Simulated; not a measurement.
Gd2+, configuration [Xe] 4f7 5d1.

Method: scalar-relativistic Kohn-Sham, BLYP, spin-unpolarised, spherical densities, finite nucleus; Fermi nuclear charge, rms radius 5.1569 fm; computed with a radial shooting solver on a logarithmic mesh with Libxc functionals.

Energy parts (eV):
| part | energy |
|---|---|
| total | -306682.94 |
| kinetic | 329277.37 |
| electron-nucleus | -747182.37 |
| Hartree | 117997.72 |
| exchange-correlation | -6775.66 |

Orbitals (lengths in bohr, moments of r in powers of bohr):
orbital,occ.,eigenvalue (eV),<r>
1s,2,-50115.00,0.02191
2s,2,-8286.474,0.09328
2p,6,-7376.717,0.08236
3s,2,-1847.439,0.2444
3p,6,-1565.551,0.2430
3d,10,-1193.108,0.2212
4s,2,-382.8398,0.5528
4p,6,-289.9023,0.5852
4d,10,-161.2977,0.6360
5s,2,-63.3656,1.331
5p,6,-40.8169,1.553
4f,7,-22.3221,0.8617
5d,1,-15.1623,2.391

The highest occupied level is 5d at -15.162 eV. Summed over all electrons, <r^2> = 42.79 bohr^2, which gives a Langevin (diamagnetic) susceptibility term of -33.9 x 10^-6 cm^3/mol.

Timing: the calculation behind this took 0.18 s of wall time on one thread (processor not recorded).
